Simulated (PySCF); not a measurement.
Several orderings of computed values.

Each SMILES stands for a single optimised conformer of the isolated species, non-relativistic unless stated. Electronic properties by PySCF.

Dipoles, sizes and rotational constants follow the conformer. The torsions of the flexible species, by atom-mapped SMILES:
- `[O:1]=[CH:2]/[C:3]([SiH3:4])=[CH:5]\[C:6]([F:7])([F:8])[F:9]`: O1–C2–C3–Si4 0°, C3–C5–C6–F7 60°
- `[OH:1][SiH:2]([OH:3])[S:4][SiH:5]1[CH2:6][CH2:7]1`: O1–Si2–S4–Si5 153°, Si2–S4–Si5–C6 -162°, H–O1–Si2–O3 162°, H–O3–Si2–O1 -28°
- `[CH3:1][O:2][c:3]1[n:4][cH:5][nH:6][n:7]1`: C1–O2–C3–N4 180°
- `[CH2:1]=[CH:2][N:3]([SiH3:4])[SiH2:5][F:6]`: C1–C2–N3–Si4 1°, C2–N3–Si5–F6 179°
- `[F:1][SiH2:2]/[CH:3]=[CH:4]/[SiH3:5]`: F1–Si2–C3–C4 0°
- `[F:1][Si@H:2]([CH2:3][Cl:4])[O:5][SiH3:6]`: F1–Si2–C3–Cl4 -170°, F1–Si2–O5–Si6 147°
- `[CH3:1][O:2][SiH2:3][SiH2:4][C:5]([F:6])([F:7])[F:8]`: C1–O2–Si3–Si4 180°, O2–Si3–Si4–C5 180°, Si3–Si4–C5–F6 59°
- `[CH2:1]=[C:2]1[CH2:3][C@@H:4]([CH2:5][Cl:6])[Si@@H:7]1[F:8]`: C3–C4–C5–Cl6 169°
- `[OH:1][Si@H:2]([CH2:3][SiH3:4])[C:5]([F:6])([F:7])[F:8]`: O1–Si2–C3–Si4 179°, O1–Si2–C5–F6 -39°, H–O1–Si2–C3 158°
- `[SiH3:1][CH2:2][SiH2:3][CH2:4][SiH2:5][Cl:6]`: Si1–C2–Si3–C4 65°, C2–Si3–C4–Si5 -171°, Si3–C4–Si5–Cl6 180°
- `[CH2:1]=[C:2]([SiH3:3])[SiH2:4][F:5]`: C1–C2–Si4–F5 -152°

The conformers of `N#C[C@@H]1C[C@@H](Cl)C[C@H]1Cl` aren't listed.

Question: Rank by HOMO–LUMO gap, highest first (CAM-B3LYP/def2-SVPD at GFN2-xTB geometries).
A. `COC1=NNC=N1`
B. `O=C/C([SiH3])=C\C(F)(F)F`
C. `N#C[C@@H]1C[C@@H](Cl)C[C@H]1Cl`
D. `C=CN([SiH3])[SiH2]F`
E. `O[SiH](O)S[SiH]1CC1`

Answer: C (10.55 eV), A (9.64 eV), D (8.65 eV), E (8.37 eV), B (7.94 eV).

Give the two extremes of that set in kcal/mol.

`O=C/C([SiH3])=C\C(F)(F)F`: 183 kcal/mol; `N#C[C@@H]1C[C@@H](Cl)C[C@H]1Cl`: 243 kcal/mol.

Question: Rank by dipole moment, lowest first (CAM-B3LYP/def2-SVPD at GFN2-xTB geometries).
A. `O=C/C([SiH3])=C\C(F)(F)F`
B. `F[Si@H](CCl)O[SiH3]`
C. `COc1nc[nH]n1`
D. `F[SiH2]/C=C/[SiH3]`
E. `O[SiH](O)S[SiH]1CC1`
F. `C=CN([SiH3])[SiH2]F`

Answer: B (0.41 D), E (0.86 D), F (1.06 D), D (1.62 D), A (2.10 D), C (3.28 D).

Question: Rank by smallest rotational constant, lowest first (GFN2-xTB).
A. `[SiH3]C[SiH2]C[SiH2]Cl`
B. `CNC#P`
C. `CO[SiH2][SiH2]C(F)(F)F`
D. `O[Si@H](C[SiH3])C(F)(F)F`
E. `COC1=NNC=N1`
F. `[C-]#[N+]C#CC#C`
G. `C=C1C[C@@H](CCl)[Si@@H]1F`
H. `F[SiH2]/C=C/[SiH3]`

Answer: A (0.442 GHz), C (0.570 GHz), G (0.696 GHz), D (0.761 GHz), H (1.014 GHz), F (1.420 GHz), E (1.761 GHz), B (2.628 GHz).

Question: Rank by lowest singlet excitation, lowest first (TDDFT CAM-B3LYP/def2-SVPD at GFN2-xTB geometries).
A. `[SiH3]O[Si@@H](CCl)F`
B. `C1[C@@H](C#N)[C@@H](C[C@@H]1Cl)Cl`
C. `C=C([SiH3])[SiH2]F`
D. `O[SiH](O)S[SiH]1CC1`
E. `O=C/C([SiH3])=C\C(F)(F)F`

Answer: E (3.58 eV), D (5.59 eV), C (5.77 eV), A (6.82 eV), B (7.07 eV).

By how much do the two ends of that ranking differ?

By 3.49 eV, between `N#C[C@@H]1C[C@@H](Cl)C[C@H]1Cl` and `O=C/C([SiH3])=C\C(F)(F)F`.

Question: Rank by lowest triplet excitation (Tamm–Dancoff), highest first (TDA CAM-B3LYP/def2-SVPD at GFN2-xTB geometries).
A. `F[Si@H](CCl)O[SiH3]`
B. `C1[C@H]([C@@H](C[C@H]1Cl)C#N)Cl`
C. `O=C/C([SiH3])=C\C(F)(F)F`
D. `COC1=NNC=N1`
E. `O[SiH](O)S[SiH]1CC1`
F. `[SiH3]/C=C/[SiH2]F`

Answer: B (6.43 eV), A (6.16 eV), E (5.15 eV), D (4.69 eV), F (4.14 eV), C (3.06 eV).

Question: Rank by static isotropic polarisability, highest first (CAM-B3LYP/def2-SVPD at GFN2-xTB geometries).
A. `C=CN([SiH3])[SiH2]F`
B. `F[Si@@H](O[SiH3])CCl`
C. `COc1nc[nH]n1`
D. `N#C[C@@H]1C[C@@H](Cl)C[C@H]1Cl`
E. `O[SiH](O)S[SiH]1CC1`

Answer: E (102.4 au), D (95.3 au), A (82.0 au), B (76.7 au), C (57.9 au).

Run times: 14 timed runs behind this (inputs of 7 to 17 atoms) took 8.5 s to 3.3 min of wall time each (median 44 s), on one thread of various Arm Neoverse and Intel Xeon processors (where recorded). Of these: TDDFT CAM-B3LYP/def2-SVPD (8 runs, 12 to 16 atoms), 23 s to 2.7 min each; TDDFT B3LYP/def2-SVPD (3 runs, 8 to 17 atoms), 10 s to 3.3 min each. The times give a sense of scale, and aren't a controlled comparison. Some hosts were shared, so the times are rough.
